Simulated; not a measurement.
`[AlH2][CH2][GaH2]` + `B[SiH2]CCl` → `ClC[SiH2][GaH2]` + `B[CH2][AlH2]` at 400 K and 1 bar (redistribution).

Isolated molecules relaxed with PBE0-D4/def2-TZVP; ΔE leaves out vibrations. CBS: MP2 limit from def2 TZ/QZ plus the TZ coupled-cluster correction, frozen cores. For Ga outer-core shells are correlated without core-valence functions, which leaves a few kJ/mol of doubt a bond. Scalar relativity is left out up to krypton. One conformer a species, not always the lowest. Close contacts that the SMILES don't draw, and that count in the energies: Cl···B 2.22 Å in `B[SiH2]CCl`; Ga···Cl 2.76 Å in `ClC[SiH2][GaH2]`.

| species | CCSD(T)/CBS energy (Eh) | H − E (kJ/mol) | S (J/(mol·K)) |
| --- | --- | --- | --- |
| `[AlH2][CH2][GaH2]` | -2207.58950 | 167.9 | 370.0 |
| `B[SiH2]CCl` | -815.27148 | 203.9 | 356.2 |
| `ClC[SiH2][GaH2]` | -2714.44308 | 189.2 | 393.9 |
| `B[CH2][AlH2]` | -308.44554 | 185.2 | 337.5 |

H − E and S are ideal-gas, rigid-rotor, harmonic terms from PBE0-D4/def2-TZVP, for one conformer and one mirror image of each species. 1 Eh = 2625.50 kJ/mol, R = 8.31446 J/(mol·K).

By hand: ΔE, ΔH, ΔS and ΔG.

ΔE = (-2714.44308) + (-308.44554) − (-2207.58950) − (-815.27148) = -0.02764 Eh = -72.6 kJ/mol. Δ(H − E) = 189.2 + 185.2 − 167.9 − 203.9 = 2.6, so ΔH = -70.0 kJ/mol. ΔS = 393.9 + 337.5 − 370.0 − 356.2 = 5.2 J/(mol·K). ΔG = -70.0 − 400 × (5.2)/1000 = -72.1 kJ/mol.

By hand: the equilibrium constant, and the temperature at which ΔG would vanish if ΔH and ΔS stayed fixed.

log₁₀ K = −ΔG/(RT ln 10) = 9.4. ΔH and −TΔS have one sign here, so there is no such temperature. One of them is within its doubt of zero, so this could turn.

The number of gas molecules stays the same, so ΔS is small and ΔH decides. A doubt of 5 kJ/mol in ΔE shifts log₁₀ K by 0.7 here. Other conformers and mirror images would add mixing entropy, several J/(mol·K) or more a flexible species. Modes under 60 cm⁻¹, often nearly free rotors, make the harmonic entropy too high. These are equilibria of isolated gas molecules and say nothing of rates. Largest T1 diagnostic: 0.012 (customary marks: 0.02 for closed shells, 0.045 for open ones).

Wall-clock times of runs on species here (9 to 10 atoms): PBE0-D4/def2-TZVP relaxation (4 runs), 31 to 49 s each; PBE0-D4/def2-TZVP vibrational analysis (4 runs), 62 s to 2.9 min each. They ran on 2 to 4 threads of various Arm Neoverse and Intel Xeon processors. The hosts were shared, so the times are rough. The program was a development build.
